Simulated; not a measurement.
All-electron atom: Zn I in [Ar] 3d10 4s2. All-electron calculation, scalar-relativistic Kohn-Sham, r2SCAN, spin-polarised, spherical densities, finite nucleus; meta-GGA in the generalised Kohn-Sham scheme; Fermi nuclear charge, rms radius 3.9283 fm. Program: a radial shooting solver on a logarithmic mesh with Libxc functionals.

Local quantities along the radius. ELF = 1/(1 + alpha^2) is the electron localisation function; alpha = (tau - tau_W)/tau_unif compares the Pauli kinetic energy density with that of the uniform gas (summed over spins); r v_xc is r times the local exchange-correlation potential of spin up (hartree bohr, multiplicative part alone). tau is taken from the large components.

r (bohr)	ELF	alpha	r v_xc
0.001926	1.000	0.01757	-0.09484
0.002548	1.000	0.01788	-0.1120
0.003372	1.000	0.01866	-0.1345
0.004497	1.000	0.02009	-0.1643
0.00595	1.000	0.02238	-0.2009
0.007936	0.999	0.02618	-0.2474
0.0105	0.999	0.03227	-0.3020
0.01389	0.998	0.04275	-0.3655
0.01853	0.996	0.06289	-0.4388
0.02452	0.989	0.1032	-0.5157
0.0327	0.962	0.1991	-0.6002
0.04327	0.841	0.4345	-0.6686
0.05725	0.512	0.9754	-0.5635
0.07635	0.288	1.574	-0.6136
0.101	0.407	1.206	-0.7347
0.1347	0.706	0.6453	-0.9679
0.1783	0.808	0.4875	-1.040
0.2359	0.642	0.7469	-1.013
0.3146	0.231	1.823	-0.8292
0.4163	0.356	1.344	-1.011
0.5552	0.718	0.6260	-1.323
0.7346	0.761	0.5598	-1.322
0.972	0.602	0.8136	-1.186
1.296	0.302	1.519	-0.8800
1.715	0.192	2.049	-0.7979
2.288	0.325	1.441	-0.8429
3.027	0.588	0.8375	-0.7782
4.005	0.743	0.5881	-0.6362
5.342	0.746	0.5841	-0.3568
7.068	0.535	0.9318	0.3896
9.427	0.104	2.936	1.259

On this mesh the ELF has minima near r = 0.076, 0.36, 1.7 bohr, which separate the shells, and maxima near 0.18 (0.81), 0.64 (0.77), 4.6 (0.76).

Time and hardware: the run behind this took 0.29 s on one thread of Arm Neoverse N1. The host was shared with other jobs, which can slow a run.
